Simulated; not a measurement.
Reactions of BH6NOSi, SMILES `BN[SiH2]O`.

Computed with an electronic-structure code on PBE0-D4/def2-TZVP structures; ΔE is electronic, products minus reactants. CCSD(T)/CBS adds triple-zeta CCSD(T) − MP2 to the extrapolated MP2 energy (def2 sets, frozen cores). This one scheme is used for every species. Elements past krypton have def2 core potentials. For Ga, Te outer-core shells are correlated without core-valence functions, which leaves a few kJ/mol of doubt a bond. Scalar relativity is left out up to krypton. Each species was taken in one conformer, which may not be the lowest.

**Question.** Order these by ΔE at CCSD(T)/CBS, lowest first. (Best estimate.)
A. `BN[SiH2]O` + `FBC[SiH3]` → `BCBF` + `O[SiH2]N[SiH3]`
B. `BN[SiH2]O` + `COc1ccc(C(=O)Cl)cc1` → `BN[SiH2]Cl` + `COc1ccc(C(=O)O)cc1`
C. `BN[SiH2]O` + `[OH][Ga]([Cl])[Cl]` → `OBN[SiH2]O` + `[Cl][GaH][Cl]`
D. `BN[SiH2]O` + `O[SiH](F)F` → `O[SiH2]O[SiH](F)F` + `BN`
E. `BN[SiH2]O` + `BC[SiH2]Cl` → `BC[SiH2]O` + `BN[SiH2]Cl`
F. `BN[SiH2]O` + `[NH2][GaH][AlH2]` → `[NH2][GaH][SiH2]O` + `B[NH][AlH2]`
G. `BN[SiH2]O` + `C=CB(C)[SiH3]` → `BN[SiH2]C=C` + `CB(O)[SiH3]`
H. `BN[SiH2]O` + `CC(F)[TeH]` → `O[SiH2]C(F)[TeH]` + `BNC`

**Answer.** D (-16.6 kcal/mol), C (-14.5 kcal/mol), B (-9.3 kcal/mol), G (-4.4 kcal/mol), F (-2.3 kcal/mol), E (+2.1 kcal/mol), A (+18.5 kcal/mol), H (+24.8 kcal/mol).

Largest T1 diagnostic: 0.015, for `[NH2][GaH][AlH2]`.

Wall-clock times of runs on species here (4 to 19 atoms): PBE0-D4/def2-TZVP relaxation (24 runs), 3.3 to 96 s each on 2 to 4 threads, plus one NVIDIA H100 GPU for 2 of the runs; PBE0-D4/def2-TZVP vibrational analysis (17 runs), 9 s to 5 min each on 2 to 4 threads. They ran on various AMD EPYC, Arm Neoverse and Intel Xeon processors (where recorded). Some hosts and some GPUs were shared, and the program was a development build.
